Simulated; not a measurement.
Program: an electronic-structure code.

The input (input.yaml):

```yaml
accuracy: low
crystal:
  lattice:
    - [0.0, 5.43, 5.43]
    - [5.43, 0.0, 5.43]
    - [5.43, 5.43, 0.0]
  atoms:
    - { symbol: Si, position: [0.01423044, 0.01196573, 0.01941118] }
    - { symbol: Si, position: [0.13245352, 0.16461495, 0.11073598] }
    - { symbol: Si, position: [0.01916189, 0.03167042, 0.49346261] }
    - { symbol: Si, position: [0.13636602, 0.16318938, 0.63261223] }
    - { symbol: Si, position: [0.02931469, 0.52226826, -0.03219291] }
    - { symbol: Si, position: [0.12286684, 0.63265457, 0.14514667] }
    - { symbol: Si, position: [-0.01462296, 0.54310066, 0.53978746] }
    - { symbol: Si, position: [0.17354961, 0.65987323, 0.59973241] }
    - { symbol: Si, position: [0.50748511, 0.00791248, -0.01501298] }
    - { symbol: Si, position: [0.631366, 0.12427425, 0.13254055] }
    - { symbol: Si, position: [0.52853909, 0.00245736, 0.51938608] }
    - { symbol: Si, position: [0.63783077, 0.1476021, 0.62768657] }
    - { symbol: Si, position: [0.49532871, 0.4809588, -0.00721531] }
    - { symbol: Si, position: [0.66185517, 0.63692144, 0.02395585] }
    - { symbol: Si, position: [0.51286223, 0.51326599, 0.39365938] }
    - { symbol: Si, position: [0.58993577, 0.50566549, 0.64217293] }
    - { symbol: C, position: [0.6702884, 0.70755817, 0.6060428], spin: 1.0 }
magnetization:
  spin_polarized: true
basis:
  ecutwfc: 420.0
kpoints:
  mp_grid: { grid: [2, 2, 2] }
hamiltonian:
  xc: pbe
  pseudopotentials: { kind: paw, paw: { folder: soft_1 } }
scf:
  occupations: { method: fermi_dirac, width: 0.05 }
  lower_state_search: "off"
  max_iter: 60
md:
  timestep: 1
  n_steps: 25
  ensemble: nve
  temperature: 840.0
  initial_velocities: maxwell_boltzmann
  seed: 621442
  friction: 0.02
  temperature_schedule: [{ n_steps: 10, end_temperature: 100.0 }]
```

Launched with:

```bash
$ dft run input.yaml --threads 1 --pin off --max-ram 3072MiB --backend cpu --events-out ev --progress --plain --runs-dir out
```

Q: What happens when this is run?

A: The input was rejected before any iteration.

```
Error: invalid value for `md.friction`: only applies to ensemble: nvt_langevin or npt_langevin — drop it or switch ensemble
```

Run time: the PBE dynamics run behind this (17 atoms in its input) lasted 0.03 s of wall time on one thread of Arm Neoverse V1. The host was shared, so the time is rough. The program was a development build.
